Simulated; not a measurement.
Species: Pa2+. Configuration: [Xe] 4f14 5d10 5f2.5 6s1.5 6p6 6d1 (fractional occupations, a model configuration).

All-electron calculation, non-relativistic Kohn-Sham, SOGGA, spin-polarised, spherical densities, point nucleus; open shells are filled with parallel spins first (spin-orbit coupling, left out, can overturn this in heavy ions); relativity is left out, which matters for an element this heavy. Program: a radial shooting solver on a logarithmic mesh with Libxc functionals.

Energy parts (hartree):
| part | energy |
|---|---|
| total | -25004.3242 |
| kinetic | 24999.2453 |
| electron-nucleus | -59289.4289 |
| Hartree | 9707.2723 |
| exchange-correlation | -421.4130 |

Orbitals (lengths in bohr, moments of r in powers of bohr; <r^-3> diverges for s and p1/2; r(max) is where P^2 peaks):
| orbital | occ. | eigenvalue (hartree) | <1/r> | r(max) | <r^-3> |
|---|---|---|---|---|---|
| 1s up | 1 | -3607.948 | 90.43 | 0.01104 | - |
| 1s down | 1 | -3607.948 | 90.43 | 0.01104 | - |
| 2s up | 1 | -624.4098 | 21.43 | 0.05973 | - |
| 2s down | 1 | -624.4079 | 21.43 | 0.05973 | - |
| 2p up | 3 | -603.9042 | 21.48 | 0.04623 | 27180 |
| 2p down | 3 | -603.9027 | 21.48 | 0.04623 | 27180 |
| 3s up | 1 | -156.8850 | 8.426 | 0.1616 | - |
| 3s down | 1 | -156.8737 | 8.426 | 0.1616 | - |
| 3p up | 3 | -146.8751 | 8.391 | 0.1514 | 6133 |
| 3p down | 3 | -146.8646 | 8.391 | 0.1514 | 6134 |
| 3d up | 5 | -128.1583 | 8.341 | 0.1181 | 1114 |
| 3d down | 5 | -128.1502 | 8.341 | 0.1181 | 1114 |
| 4s up | 1 | -39.48130 | 3.803 | 0.3531 | - |
| 4s down | 1 | -39.47527 | 3.803 | 0.3531 | - |
| 4p up | 3 | -34.88646 | 3.727 | 0.3499 | 1570 |
| 4p down | 3 | -34.88010 | 3.727 | 0.3499 | 1570 |
| 4d up | 5 | -26.32397 | 3.574 | 0.3376 | 261.1 |
| 4d down | 5 | -26.31661 | 3.574 | 0.3376 | 261.1 |
| 4f up | 7 | -14.48590 | 3.330 | 0.2874 | 66.37 |
| 4f down | 7 | -14.47554 | 3.331 | 0.2875 | 66.38 |
| 5s up | 1 | -8.87974 | 1.751 | 0.7308 | - |
| 5s down | 1 | -8.83476 | 1.754 | 0.7302 | - |
| 5p up | 3 | -7.12594 | 1.660 | 0.7547 | 365.8 |
| 5p down | 3 | -7.07759 | 1.664 | 0.7539 | 367.6 |
| 5d up | 5 | -4.07989 | 1.455 | 0.8161 | 49.86 |
| 5d down | 5 | -4.02353 | 1.460 | 0.8146 | 50.25 |
| 5f up | 2.5 | -0.75210 | 0.9600 | 1.043 | 5.857 |
| 5f down | 0 | -0.68297 | 0.9599 | 1.038 | 5.891 |
| 6s up | 1 | -1.73496 | 0.7490 | 1.575 | - |
| 6s down | 0.5 | -1.66392 | 0.7452 | 1.579 | - |
| 6p up | 3 | -1.24737 | 0.6644 | 1.729 | 59.50 |
| 6p down | 3 | -1.18141 | 0.6588 | 1.735 | 58.12 |
| 6d up | 1 | -0.55938 | 0.4741 | 2.259 | 4.909 |
| 6d down | 0 | -0.50945 | 0.4626 | 2.285 | 4.577 |
| 7s up | 0 | -0.46747 | 0.3145 | 3.662 | - |
| 7s down | 0 | -0.43362 | 0.3105 | 3.714 | - |
| 7p up | 0 | -0.35473 | 0.2677 | 4.303 | 9.448 |

The highest occupied level is 6d up at -15.222 eV. The configuration is held as typed, so some empty levels lie below it. Spin moment in Bohr magnetons: 4.

Run time: the run behind this took 0.39 s on one thread (processor not recorded).
